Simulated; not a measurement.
`C[SiH](C)S[SiH2]Cl` → 2 C• + Cl• + 9 H• + S• + 2 Si•  (atomization)

Gas-phase electronic energies from the program, PBE0-D4/def2-TZVP geometries. CCSD(T)/CBS is the MP2 limit (def2-TZVPP, def2-QZVPP) plus CCSD(T) − MP2 in def2-TZVPP, frozen cores. This one scheme is used for every species, atoms too. Open shells (•) are unrestricted, without spin–orbit coupling. Spin–orbit coupling would lower the free atoms: a little for C, Cl, S, Si. One conformer a species, not always the lowest.

`C[SiH](C)S[SiH2]Cl`:

Cartesian coordinates in Å:
```
C 2.080 -0.276 -0.177
Si 0.670 0.877 0.208
C -0.493 1.062 -1.238
S -0.355 0.212 2.000
Si -1.803 -1.102 1.217
Cl -0.986 -2.637 0.102
H 2.749 -0.370 0.681
H 1.707 -1.270 -0.430
H 2.659 0.105 -1.024
H 1.193 2.209 0.615
H -1.343 1.700 -0.990
H 0.048 1.522 -2.070
H -0.870 0.095 -1.580
H -2.501 -1.705 2.373
H -2.756 -0.421 0.314
```

```json
{"level": "MP2/def2-TZVPP", "ΔE (eV)": "53.78"}
{"level": "SCS-MP2/def2-TZVPP", "ΔE (eV)": "53.70"}
```

Question: What does CCSD(T)/CBS give? (Estimate.)

Answer: The calculation gave: +54.75 eV. The listed levels differ from it by -0.97, -1.05 eV.

Largest T1 diagnostic among the species: 0.012.

From PBE to PBE0 (25 % exact exchange), in def2-TZVPP and without D4, ΔE moves by −0.24 eV: exact exchange takes away binding that semilocal exchange gives to molecules. The D4 term adds +0.79 eV with B3LYP and +0.43 eV with PBE0; it sums over pairs of atoms, weighted by their polarisabilities, and B3LYP, whose exchange is more repulsive, gets the larger term.

B3LYP here is the variant with VWN-RPA as its local correlation; programs differ in this.

For atomizations the MP2-based limit and the directly extrapolated one differ by several kJ/mol either way, and by 10 to 25 for some Ge, Se and Sn compounds, so smaller differences from it don't rank the levels.

Wall times of runs on species here (15 atoms): PBE0-D4/def2-TZVPP single point, 12 s; MP2/def2-QZVPP single point, 17 s; CCSD(T)/def2-TZVPP single point, 21 s; PBE0-D4/def2-TZVP relaxation, 54 s. They ran on one NVIDIA H100 GPU, with 2 threads of AMD EPYC 7R13. The hosts and some GPUs were shared with other jobs. The program was a development build.
